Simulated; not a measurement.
All-electron atom: Ts0.5+ in [Rn] 5f14 6d10 7s(up 1, down 0.5) 7p5 (fractional occupations, a model configuration).

Method: scalar-relativistic Kohn-Sham, BLYP, spin-polarised, spherical densities, finite nucleus; open shells are filled with parallel spins first (spin-orbit coupling, left out, can overturn this in heavy ions); Fermi nuclear charge, rms radius 6.13 fm (estimated from 0.836 A^(1/3) + 0.57 fm); computed with a radial shooting solver on a logarithmic mesh with Libxc functionals.

Energy parts (eV):
| part | energy |
|---|---|
| total | -1439209.93 |
| kinetic | 1989136.52 |
| electron-nucleus | -3909937.45 |
| Hartree | 501864.63 |
| exchange-correlation | -20273.63 |

Orbitals (lengths in bohr, moments of r in powers of bohr):
| orbital | occ. | eigenvalue (eV) | <1/r> |
|---|---|---|---|
| 1s up | 1 | -217296.2 | 211.7 |
| 1s down | 1 | -217296.1 | 211.7 |
| 2s up | 1 | -45282.59 | 49.91 |
| 2s down | 1 | -45282.58 | 49.91 |
| 2p up | 3 | -32830.07 | 33.38 |
| 2p down | 3 | -32830.05 | 33.38 |
| 3s up | 1 | -12283.63 | 17.51 |
| 3s down | 1 | -12283.61 | 17.51 |
| 3p up | 3 | -8983.349 | 13.09 |
| 3p down | 3 | -8983.332 | 13.09 |
| 3d up | 5 | -7167.549 | 11.66 |
| 3d down | 5 | -7167.533 | 11.66 |
| 4s up | 1 | -3603.288 | 7.610 |
| 4s down | 1 | -3603.265 | 7.610 |
| 4p up | 3 | -2537.911 | 5.985 |
| 4p down | 3 | -2537.886 | 5.985 |
| 4d up | 5 | -1848.794 | 5.322 |
| 4d down | 5 | -1848.768 | 5.322 |
| 4f up | 7 | -1233.656 | 4.944 |
| 4f down | 7 | -1233.631 | 4.944 |
| 5s up | 1 | -990.1092 | 3.623 |
| 5s down | 1 | -990.0708 | 3.623 |
| 5p up | 3 | -631.1202 | 2.892 |
| 5p down | 3 | -631.0809 | 2.892 |
| 5d up | 5 | -375.4931 | 2.477 |
| 5d down | 5 | -375.4432 | 2.478 |
| 6s up | 1 | -211.1051 | 1.695 |
| 6s down | 1 | -211.0155 | 1.695 |
| 5f up | 7 | -145.0507 | 2.067 |
| 5f down | 7 | -144.9880 | 2.067 |
| 6p up | 3 | -108.0458 | 1.298 |
| 6p down | 3 | -107.9239 | 1.299 |
| 6d up | 5 | -36.0837 | 0.9631 |
| 6d down | 5 | -35.7680 | 0.9667 |
| 7s up | 1 | -29.3401 | 0.6987 |
| 7s down | 0.5 | -28.6840 | 0.7011 |
| 7p up | 3 | -10.2162 | 0.4624 |
| 7p down | 2 | -9.5728 | 0.4570 |

The highest occupied level is 7p down at -9.573 eV. Summed over all electrons, <r^2> = 91.17 bohr^2, which gives a Langevin (diamagnetic) susceptibility term of -72.2 x 10^-6 cm^3/mol. The density falls to 0.001 e/bohr^3 at r = 4.71 bohr. The electron density at the nucleus is 6.52e+07 e/bohr^3 (large components only). Spin moment in Bohr magnetons: 1.5. The spin density at the nucleus is 2451 e/bohr^3 (1s 4, 2s 4, 3s 2, 4s 0, 5s 2, 6s -0, 7s 2440).

The run behind this took 0.49 s of wall time on one thread (processor not recorded).
